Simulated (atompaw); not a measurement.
# neodymium (Nd): PAW (atompaw) pseudisation with PBEsol, scalar-relativistic reference atom.

Input for atompaw 4.2.0.5:

```
Nd 60
GGA-PBESOL scalarrelativistic loggrid 2001 logderivrange -5 5 251
6 6 5 4 0 0
6 1 0
5 2 1
4 3 3
0 0 0
c
c
c
c
v
v
c
c
c
v
v
c
c
v
v
3
3.00 2.70 2.70 2.10
n
n
y
0.1
n
y
3.3
n
custom rrkj gramschmidtortho besselshape
bessel
1.95
3.00
2.80
2.60
3.00
3.00
1.95
1.95
PWSCFOUT
UPFDX 0.0125d0 UPFXMIN -7.d0 UPFZMESH 60.d0
END
```

Command:

```bash
atompaw < Nd.input > Nd.log
```

Output (summary file):

```
Completed calculations for Nd (AE)

 Exchange-correlation type: GGA, Perdew-Burke-Ernzerhof modified (PBEsol)

 Radial integration grid is logarithmic
 r0 =   1.1230283E-04 h =   6.7381698E-03   n =      2001 rmax =   8.0000000E+01

 Scalar relativistic calculation

 AEatom converged in  44 iterations
   nz     =  60.00
   delta  =       1.149791199828E-15

 All Electron Orbital energies:
  n  l      occupancy      energy
  1  0      2.0000000E+00 -3.1891468E+03
  2  0      2.0000000E+00 -5.1625344E+02
  3  0      2.0000000E+00 -1.1242789E+02
  4  0      2.0000000E+00 -2.2742396E+01
  5  0      2.0000000E+00 -3.2136606E+00
  6  0      2.0000000E+00 -2.8621291E-01
  2  1      6.0000000E+00 -4.6159517E+02
  3  1      6.0000000E+00 -9.5193591E+01
  4  1      6.0000000E+00 -1.7085579E+01
  5  1      6.0000000E+00 -1.8137392E+00
  6  1      0.0000000E+00 -9.7484443E-02
  3  2      1.0000000E+01 -7.1270484E+01
  4  2      1.0000000E+01 -9.0424034E+00
  5  2      1.0000000E+00 -2.1621902E-01
  4  3      3.0000000E+00 -5.1031200E-01

 Total energy
   Total                    :   -19240.80062689947954

 ---
 Completed calculations for Nd (SC)

 Exchange-correlation type: GGA, Perdew-Burke-Ernzerhof modified (PBEsol)

 Radial integration grid is logarithmic
 r0 =   1.1230283E-04 h =   6.7381698E-03   n =      2001 rmax =   8.0000000E+01

 Scalar relativistic calculation

 SCatom converged in   4 iterations
   nz     =  60.00
   delta  =       1.532409484754E-15

 Valence Electron Orbital energies:
  n  l      occupancy      energy
   5  0      2.0000000E+00 -3.2136606E+00
   6  0      2.0000000E+00 -2.8621291E-01
   5  1      6.0000000E+00 -1.8137392E+00
   6  1      0.0000000E+00 -9.7484442E-02
   5  2      1.0000000E+00 -2.1621902E-01
   4  3      3.0000000E+00 -5.1031200E-01

 Total energy
   Total                    :   -19240.80062690107661
   Valence                  :     -529.73542586206668

 PAW parameters:
       lmax =            3
         rc =    3.0056744871783279
        irc =         1514
   rc_shape =    2.7167205624869455
    rc_vloc =    2.7167205624869455
    rc_core =    2.1029959333028225
   Vloc: truncated form - Vps(r)=A.sin(qr)/r for r<rc
   Projector type: RRKJ pseudization + Gram-Schmidt ortho.
   Bessel compensation charge shape zeroed at   2.7167E+00

 Number of basis functions     8
 No.   n  nodes  l      Energy         Cp coeff         Occ
  1    5    4    0   -0.3213661E+01  0.1000000E+01  0.2000000E+01
  2    6    5    0   -0.2862129E+00  0.9462337E+00  0.2000000E+01
  3    5    3    1   -0.1813739E+01  0.1000000E+01  0.6000000E+01
  4    6    4    1   -0.9748444E-01  0.5841783E+00  0.0000000E+00
  5    5    2    2   -0.2162190E+00  0.1000000E+01  0.1000000E+01
  6  999    3    2    0.1000000E+00 -0.1051394E-02  0.0000000E+00
  7    4    0    3   -0.5103120E+00  0.1000000E+01  0.3000000E+01
  8  999    1    3    0.3300000E+01  0.4320631E+00  0.0000000E+00

 Eigenvalues of overlap operator (in the basis of projectors):
    1        4.80431779E-02
    2        2.39749609E-01
    3        2.43028279E-01
    4        3.52700408E-01
    5        3.92736167E+00
    6        1.18160552E+01
    7        2.51935554E+01
    8        8.32105618E+01

 Orbital leakage outside PAW augmentation regions
   orb  is_core?  %out_of_sphere
   1 0    T           0.00
   2 0    T           0.00
   3 0    T           0.00
   4 0    T           0.00
   5 0    F           0.60
   6 0    F          80.39
   2 1    T           0.00
   3 1    T           0.00
   4 1    T           0.00
   5 1    F           2.91
   6 1    F          94.20
   3 2    T          -0.00
   4 2    T           0.00
   5 2    F          38.04
   4 3    F           0.94

 Summary of PAW energies
   Total valence energy     :   -529.73547401262431
   Smooth energy            :     39.19457428780096
   One center               :   -568.93004830042526
   Smooth kinetic           :     22.35282521071415
   Vloc energy              :     19.76510044129255
   Smooth exch-corr         :    -10.63027635393730
   One-center xc            :   -425.89404721140494
```

The run took about 12 s on one core of a shared server CPU.
